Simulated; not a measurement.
Q: All-electron atom: At LXX in [Ne] 3s2 3p4. Calculated with a radial shooting solver on a logarithmic mesh with Libxc functionals: scalar-relativistic Kohn-Sham, PBE, spin-polarised, spherical densities, point nucleus; open shells are filled with parallel spins first (spin-orbit coupling, left out, can overturn this in heavy ions). Some entries of the table are withheld. Estimate them.

orbital,occ.,eigenvalue (eV),<r^2> (bohr^2),<1/r> (bohr^-1)
1s up,1,-101889.9,0.0003246,107.4
1s down,1,-101881.0,0.0003245,107.5
2s up,1,-23129.47,0.004807,25.50
2s down,1,-23123.41,0.004805,25.50
2p up,3,-20553.85,(1),22.07
2p down,3,-20545.07,(2),22.06
3s up,1,-9221.835,0.02742,10.16
3s down,1,-9196.315,0.02746,10.15
3p up,3,-8473.528,0.02764,9.177
3p down,1,-8448.179,0.02769,9.172

A: 
(1) 2p up <r^2> (bohr^2): 0.004123
(2) 2p down <r^2> (bohr^2): 0.004122

The calculation behind this took 0.16 s on one thread (processor not recorded).
